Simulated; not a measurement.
Species: Sc. Configuration: [Ar] 3d1 4s2 (the NIST ground configuration). Method: Dirac Kohn-Sham, PBE, spin-unpolarised, spherical densities, point nucleus; open shells fill j = l - 1/2 first; computed with a radial shooting solver on a logarithmic mesh with Libxc functionals.

Radial electron density D(r) = 4 pi r^2 rho(r):

```
   r/bohr * D(r) (the largest magnitude, 26.2, reaches the edge; | marks zero)
 0.003652 | *
 0.004833 |  *
 0.006394 |    *
 0.008528 |        *
  0.01128 |            *
  0.01493 |                   *
  0.01991 |                            *
  0.02635 |                                     *
  0.03486 |                                              *
  0.04613 |                                                   *
  0.06152 |                                                  *
   0.0814 |                                           *
   0.1077 |                                      *
   0.1425 |                                        *
   0.1901 |                                                  *
   0.2515 |                                                      *
   0.3327 |                                           *
   0.4403 |                        *
   0.5872 |              *
   0.7769 |                *
    1.028 |                 *
    1.371 |           *
    1.814 |    *
      2.4 | *
    3.176 | *
    4.236 |*
    5.605 *
    7.416 *
    9.812 *
    13.09 *
```

D(r) has 3 maxima, at r = 0.0504, 0.240, 0.934 bohr, and minima at 0.116, 0.611 bohr, inside which lie 2.15, 10.39 electrons.

Cost: the run behind this needed 0.18 s of wall time on one thread (processor not recorded).
